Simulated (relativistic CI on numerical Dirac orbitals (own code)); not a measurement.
Radial parameters of Md²⁺

Method of calculation: Dirac-Coulomb-Breit CI, orbitals from a KLI potential per configuration, model QED, valence Slater integrals scaled by 0.85, P86 correlation energy added to each configuration (own radial code, finite nucleus).

Slater integrals F^k, G^k are unscaled and averaged over j, outside the closed core [Xe] 4f14 5d10 6s2; ζ comes from projecting the Hamiltonian with its Breit term on Σ l·s of the shell.

- 5f13 6p6: ζ(5f) = 4573.1 cm⁻¹; <r>(5f) = 1.08, <r^2>(5f) = 1.435 (bohr units).
- 5f12 6p6 7s: F^2(5f,5f) = 95145, F^4(5f,5f) = 62137, F^6(5f,5f) = 45640, ζ(5f) = 4801, G^3(5f,7s) = 4286.6 cm⁻¹; <r>(5f) = 1.043, <r^2>(5f) = 1.321, <r>(7s) = 3.141, <r^2>(7s) = 11.01 (bohr units).
- 5f12 6p6 6d: F^2(5f,5f) = 94758, F^4(5f,5f) = 61851, F^6(5f,5f) = 45420, ζ(5f) = 4812.2, F^2(5f,6d) = 29386, F^4(5f,6d) = 14865, G^1(5f,6d) = 14921, G^3(5f,6d) = 11351, G^5(5f,6d) = 8588, ζ(6d) = 1623.7 cm⁻¹; <r>(5f) = 1.046, <r^2>(5f) = 1.332, <r>(6d) = 2.495, <r^2>(6d) = 7.211 (bohr units).

In this model ζ of a weakly bound d, f or g electron outside closed shells comes out too small, for d by up to a factor of two or three and at times with the wrong sign; that of an outer p electron is too small as well.

Correlation outside the listed configurations is missing or only estimated: errors of thousands of cm⁻¹ between configurations and terms are usual at this charge. Rates and lifetimes follow the computed energies and can be off by large factors. The fine structure of a lone outer electron comes out too small, for d and f at times inverted, and misplaced configurations move strength between like terms.

Averages of the first 10 configurations, taken without configuration mixing, which lowers the lowest level and can move excited configurations by several eV; other configurations of the list can lie among them:

```csv
Configuration,Parity,States,Average energy above the lowest level (eV)
5f13 6p6,odd,14,0.9
5f12 6p6 7s,even,182,5.8
5f12 6p6 6d,even,910,7.6
5f12 6p6 7p,odd,546,11.6
5f11 6p6 7s2,odd,364,16.4
5f11 6p6 6d 7s,odd,7280,16.7
5f12 6p6 8s,even,182,16.2
5f12 6p6 6f,odd,1274,18.5
5f13 6p5 6d,even,840,30.8
5f12 6p6 7d,even,910,17.3
```

Timing: the run behind this needed 3.8 s of wall time on one thread (processor not recorded).
